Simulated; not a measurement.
Reactions of C₂H₄FNSi (`FC1=C([SiH3])N1`).

Isolated molecules relaxed with PBE0-D4/def2-TZVP; ΔE leaves out vibrations. CCSD(T)/CBS is the MP2 limit (def2-TZVPP, def2-QZVPP) plus CCSD(T) − MP2 in def2-TZVPP, frozen cores. This one scheme is used for every species. DFT in def2-TZVPP. For Se outer-core shells are correlated without core-valence functions, which leaves a few kJ/mol of doubt a bond. Scalar relativity is left out up to krypton. One conformer a species, not always the lowest.

| reaction | PBE-D4 (kJ/mol) | CCSD(T)/CBS(def2) (kJ/mol) |
| --- | --- | --- |
| `FC1=C([SiH3])N1` + `FC1(F)C[SiH2]1` → `FC1([SiH3])C[SiH2]1` + `FC1=C(F)N1` | 101 | 107 |
| `FC1=C([SiH3])N1` → `C[SiH]1N=C1F` | -251 | -262 |
| `FC1=C([SiH3])N1` + H₂ → `FC1=CN1` + SiH₄ | 27 | 22 |
| `FC1=C([SiH3])N1` → `N=C1[SiH2]C1F` | -103 | -95 |
| `FC1=C([SiH3])N1` + H₂Se → `[SiH3][SeH]` + `FC1=CN1` | -15 | -18 |
| `FC1=C([SiH3])N1` + `C=N[SiH2]N` → `C=N[SiH2]N[SiH3]` + `FC1=CN1` | -1 | -13 |
| `FC1=C([SiH3])N1` + H₂ → `[SiH3]C1=CN1` + H–F | -78 | -108 |
| `FC1=C([SiH3])N1` + H–F → `FC1=C(F)N1` + SiH₄ | 150 | 172 |
| `FC1=C([SiH3])N1` → `FC1=CN1` + `[SiH2]` | 284 | 278 |
| `FC1=C([SiH3])N1` → `C[SiH](F)C#N` | -515 | -581 |

Largest T1 diagnostic: 0.015, for `N=C1[SiH2]C1F`.

Wall-clock times of runs on species here (2 to 13 atoms): CCSD(T)/def2-QZVPP single point (5 runs), 0.15 to 12 s each on 2 threads; PBE0-D4/def2-TZVP vibrational analysis (17 runs), 0.15 s to 3.5 min each on 2 to 4 threads. They ran on various AMD EPYC, Arm Neoverse and Intel Xeon processors (where recorded). Some hosts were shared, so the times are rough. The program was a development build.
